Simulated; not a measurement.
`OCB(F)Br` + NH₃ → `NB(F)Br` + CH₃OH  (ligand exchange at a B–C bond)

Program: an electronic-structure code. Geometries: PBE0-D4/def2-TZVP. ΔE: electronic, gas phase. CBS: MP2 limit from def2 TZ/QZ plus the TZ coupled-cluster correction, frozen cores. This one scheme is used for every species. DFT in def2-TZVPP. For Br outer-core shells are correlated without core-valence functions, which leaves a few kJ/mol of doubt a bond. Scalar relativity is left out up to krypton. One conformer a species, not always the lowest.

Task: Is it downhill or uphill in electronic energy at CCSD(T)/CBS, and by how much? (Estimate.)

Result: Computed: Downhill: ΔE = -114.4 kJ/mol.

Task: What do these levels give: B2PLYP, r2SCAN, PBE0, CCSD/def2-TZVPP, CCSD(T)/def2-TZVPP, MP2/CBS(def2)? (Estimate.)

Result: the program gave: B2PLYP -120.9, r2SCAN -115.6, PBE0 -116.2, CCSD/def2-TZVPP -118.9, CCSD(T)/def2-TZVPP -116.1, MP2/CBS(def2) -116.4 kJ/mol.

Largest T1 diagnostic among the species: 0.011.

From PBE to PBE0 (25 % exact exchange), in def2-TZVPP and without D4, ΔE moves by −4.8 kJ/mol. In def2-TZVPP, CCSD(T) changes the Hartree–Fock value by +18.0 kJ/mol (the triples alone add +2.8 kJ/mol) and MP2 changes it by +16.0 kJ/mol.

Wall-clock times of runs on species here (4 to 8 atoms): PBE0-D4/def2-TZVPP single point (4 runs), 0.46 to 2.7 s each; CCSD(T)/def2-TZVPP single point (4 runs), 1.6 s to 2.2 min each. They ran on 2 to 4 threads of AMD EPYC 7R13 or Arm Neoverse V2 (where recorded). Some hosts were shared, and the program was a development build.
